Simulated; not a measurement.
Values are calculated unless marked as measured or tabulated.
Lv I, configuration [Rn] 5f14 6d10 7s1 7p4 7d1 (a chosen configuration; the ground configuration is not known). Code: a radial shooting solver on a logarithmic mesh with Libxc functionals. Model: scalar-relativistic Kohn-Sham, PW91, spin-polarised, spherical densities, point nucleus; open shells are filled with parallel spins first (spin-orbit coupling, left out, can overturn this in heavy ions).

Local quantities along the radius. ELF = 1/(1 + alpha^2) is the electron localisation function; alpha = (tau - tau_W)/tau_unif compares the Pauli kinetic energy density with that of the uniform gas (summed over spins); -r V(r) is the screened charge that the Kohn-Sham potential of spin up presents (atomic units); r v_xc is r times the local exchange-correlation potential of spin up (hartree bohr); s = |grad rho|/(2 (3 pi^2)^(1/3) rho^(4/3)) is the reduced gradient. tau is taken from the large components.

r (bohr)    ELF    alpha  -r V(r)    r v_xc       s
0.001473  0.999  0.02556    114.6   -0.2786  0.8697
0.001743  0.999  0.03180    114.3   -0.3003  0.8332
0.002078  0.998  0.04087    114.0   -0.3245  0.8049
0.002478  0.997  0.05389    113.6   -0.3496  0.7866
0.002955  0.995  0.07320    113.1   -0.3752  0.7780
0.003524  0.990   0.1028    112.6   -0.4004  0.7788
0.004202  0.978   0.1496    112.0   -0.4243  0.7881
0.004971  0.953   0.2216    111.3   -0.4451  0.8027
0.005927  0.894   0.3448    110.5   -0.4639  0.8188
0.007068  0.771   0.5450    109.6   -0.4795  0.8241
0.008428  0.585   0.8427    108.5   -0.4927  0.7977
0.01005   0.413    1.193    107.2   -0.5055  0.7144
0.01189   0.334    1.413    105.8   -0.5219  0.5777
0.01418   0.355    1.348    104.2   -0.5570  0.4191
0.0169    0.473    1.056    102.4   -0.6242  0.3133
0.02016   0.628   0.7696    100.3   -0.7097  0.2872
0.02404   0.734   0.6023    97.94   -0.7891  0.3209
0.02843   0.759   0.5631    95.41   -0.8454  0.3829
0.0339    0.697   0.6601    92.45   -0.8776  0.4529
0.04043   0.531   0.9395    89.16   -0.8847  0.4843
0.04821   0.370    1.304    85.53   -0.8860  0.4110
0.05749   0.371    1.302    81.58   -0.9375  0.2593
0.068     0.522   0.9562    77.53    -1.065  0.1909
0.08109   0.671   0.7010    72.95    -1.192  0.2401
0.09669   0.674   0.6949    68.07    -1.248  0.3439
0.1153    0.508   0.9834    62.92    -1.224  0.4128
0.1375    0.347    1.372    57.58    -1.192  0.3195
0.1639    0.442    1.124    52.17    -1.311  0.1710
0.1939    0.640   0.7501    46.99    -1.476  0.1986
0.2313    0.693   0.6649    41.62    -1.534  0.3399
0.2758    0.534   0.9338    36.43    -1.433  0.4883
0.3288    0.306    1.504    31.45    -1.289  0.4331
0.3921    0.406    1.210    26.78    -1.365  0.2107
0.4638    0.620   0.7826    22.57    -1.517  0.2271
0.5531    0.629   0.7674    18.46    -1.550  0.3555
0.6595    0.507   0.9854    14.82    -1.468  0.4538
0.7865    0.432    1.148    11.74    -1.383  0.4552
0.9378    0.496    1.009    9.200    -1.357  0.4310
1.109     0.571   0.8667    7.209    -1.335  0.4794
1.323     0.549   0.9058    5.530    -1.273  0.5867
1.577     0.458    1.088    4.235    -1.193  0.6968
1.881     0.395    1.239    3.271    -1.127  0.7649
2.243     0.414    1.190    2.564    -1.080  0.8042
2.653     0.478    1.045    2.059    -1.031  0.8906
3.164     0.488    1.023    1.646   -0.9518   1.097
3.773     0.343    1.384    1.307   -0.8344   1.425
4.499     0.136    2.526    1.032   -0.7050   1.755
5.364     0.053    4.207   0.8342   -0.6095   1.792
6.397     0.044    4.653   0.7198   -0.5720   1.541
7.567     0.050    4.373   0.6810   -0.5890   1.506
9.023     0.045    4.608   0.6000   -0.5497   1.890
10.76     0.030    5.700   0.4863   -0.4620   2.596
12.83     0.015    8.032   0.4024   -0.3923   3.616
15.3      0.006    12.57   0.3798   -0.3764   5.099
18.1      0.002    21.28   0.4456   -0.4446   7.674
21.58     0.000    48.31   0.2735   -0.2733   16.59
25.73     0.000    164.9  0.03038  -0.03037   37.64

On this mesh the ELF has minima near r = 0.012, 0.048, 0.14, 0.33, 0.79, 1.9 bohr, which separate the shells, and maxima near 0.028 (0.76), 0.097 (0.67), 0.23 (0.69), 0.55 (0.63), 1.1 (0.57), 3.2 (0.49).

The calculation behind this took 0.57 s on one thread of Intel Xeon Platinum 8488C. The host was shared, so the time is rough.
